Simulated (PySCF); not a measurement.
Al(H)(Me)2(OH2) (C2H9AlO), SMILES O.[CH3][AlH][CH3] (of its parts, which are bonded in the computed structure), neutral, multiplicity 1.

Geometry: ωB97X-D3(BJ)/def2-SVP. The structure was generated by enumeration; whether it is a known compound was not checked.

Level of theory: PySCF with IEF-PCM-PBE0/def2-SVP.

The values are the electrostatic part of the solvation free energy, E(continuum) − E(gas) at the gas-phase geometry, in a cavity of scaled van der Waals radii (PySCF's table); cavitation and dispersion terms are not included. A continuum can't describe solvent molecules that bind to the metal. In vacuum the orbital gap is 7.06 eV. The dipole moment in vacuum is 4.32 D.

Computed values in water (ε = 78.36), cyclohexanone (ε = 15.62), ethanol (ε = 24.85):
```csv
solvent,ε,ΔG(elec) (kcal/mol),dipole (D),gap (eV)
water,78.36,-11.6,5.18,8.18
cyclohexanone,15.62,-10.7,5.11,8.12
ethanol,24.85,-11.1,5.14,8.15
```
